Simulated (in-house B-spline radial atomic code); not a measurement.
**The nobelium ion No⁴⁺: [Rn] 5f12**

Computed with a B-spline radial code for spherical atoms: Dirac-Kohn-Sham RPBE, spherical fractional occupations, Fermi nucleus of rms radius 5.89892 fm.

Z_r = [3n² - l(l+1)]/(2<r>); Z_e = n√(-2ε); the last column is Slater's effective charge. Values are occupation-weighted means over j. An effective charge above Z reflects the relativistic contraction of the inner shells.

| shell | electrons | ε (eV) | <r> (bohr) | Z_r | Z_e | Slater |
| --- | --- | --- | --- | --- | --- | --- |
| 1s | 2 | -149520 | 0.01162 | 129.06 | 104.83 | 101.70 |
| 2s | 2 | -29127 | 0.04784 | 125.41 | 92.54 | 97.85 |
| 2p | 6 | -23915 | 0.04584 | 109.07 | 83.85 | 97.85 |
| 3s | 2 | -7619.4 | 0.1253 | 107.71 | 70.99 | 90.75 |
| 3p | 6 | -6178.6 | 0.1308 | 95.58 | 63.93 | 90.75 |
| 3d | 10 | -4837.2 | 0.1216 | 86.35 | 56.57 | 80.85 |
| 4s | 2 | -2086 | 0.27 | 88.89 | 49.53 | 74.25 |
| 4p | 6 | -1609.1 | 0.2928 | 78.55 | 43.50 | 74.25 |
| 4d | 10 | -1115.3 | 0.3058 | 68.68 | 36.22 | 62.85 |
| 4f | 14 | -666.07 | 0.2951 | 61.01 | 27.99 | 51.45 |
| 5s | 2 | -519.68 | 0.5461 | 68.67 | 30.90 | 44.35 |
| 5p | 6 | -363.27 | 0.6155 | 59.30 | 25.84 | 44.35 |
| 5d | 10 | -195.72 | 0.7145 | 48.28 | 18.96 | 30.85 |
| 6s | 2 | -109.73 | 1.181 | 45.71 | 17.04 | 14.05 |
| 6p | 6 | -71.395 | 1.45 | 36.56 | 13.74 | 14.05 |
| 5f | 12 | -53.438 | 0.9779 | 32.21 | 9.91 | 20.15 |

The least bound orbital is 5f7/2 at -52.33 eV, while the most diffuse is 6p3/2 (<r> = 1.527 bohr against 0.9892 bohr): energy order and size order differ.

Spin-orbit splittings of the orbital energies (j = l + 1/2 above j = l - 1/2 when positive): 2p 6486 eV, 3p 1534 eV, 3d 290 eV, 4p 420.2 eV, 4d 73.71 eV, 4f 20.72 eV, 5p 110.8 eV, 5d 16.35 eV, 6p 18.87 eV, 5f 2.59 eV.

For the 1s electron the small component carries 16.3 % of the norm, the zero-frequency Breit interaction raises the level by 739.8 eV, self-energy by 541.9 eV, and vacuum polarisation lowers it by 159.6 eV.

The calculation behind this took 2.7 s (wall time) on one thread (processor not recorded).
